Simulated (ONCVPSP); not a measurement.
## Fr (Z = 87), ONCV: configuration errors across variants

```json
{
  "Element": "Fr (Z = 87)",
  "Generator": "ONCVPSP 4.0.1",
  "Type": "optimised norm-conserving Vanderbilt (ONCV)",
  "Functional": "PBE",
  "Relativity": "fully relativistic",
  "Frozen core": "[Xe] 4f14 5d10",
  "Valence charge": "9",
  "Reference configuration": "6s2 6p6 7s1",
  "Partial waves": "6s+7s: rc 2.80 bohr, ncon 4, nbas 7, qcut 5.2 1/bohr, 2 projectors; 6p: rc 2.95 bohr, ncon 3, nbas 6, qcut 5.3 1/bohr, 2 projectors, debl 1.7 Ha; d scattering state at 0.04 Ha: rc 2.90 bohr, ncon 4, nbas 7, qcut 3.9 1/bohr, 2 projectors, debl 3.8 Ha",
  "Local potential": "polynomial inside 1.95 bohr (lpopt 5, dvloc0 4 Ha)",
  "Core correction": "Teter function, fcfact 2.75, rcfact 1.3"
}
```

Open shells are filled in proportion to 2j + 1.

All-electron excitation energies from the reference (eV): (1) 6s2 6p6 7s0 4.033; (2) 6s2 6p6 7s0.5 1.534; (3) 6s2 6p6 7s0 7p1 1.587; (4) 6s2 6p5 7s1 16.604.

Errors AE − PS in meV (a dash: test not solved or not reliable):

```
     change   (1)   (2)   (3)   (4)  bound ghosts  GHOST(+) flags above zero
       base  +0.3  +0.1  +0.7   -13          none                          s
p: qcut 3.2  +0.4  +0.1  +2.6   -26          none                          s
  p: qcut 4  +0.4  +0.1  +2.6   -22          none                          s
p: qcut 4.5  +0.3  +0.1  +1.8   -18          none                          s
p: qcut 6.7  +0.3  +0.1  +0.4   -11          none                          s
p: qcut 7.2  +0.3  +0.1  +0.3  -9.9          none                          s
p: qcut 7.7  +0.3  +0.1  +0.3  -9.9          none                          s
```

**Question.** Give the same row for: p: qcut 6.

**Answer.** +0.3, +0.1, +0.5, -11; bound ghosts: none; GHOST(+) flags above zero: s.

Run times: 6 timed runs behind this took 5.7 s of wall time each, on one thread (processor not recorded).
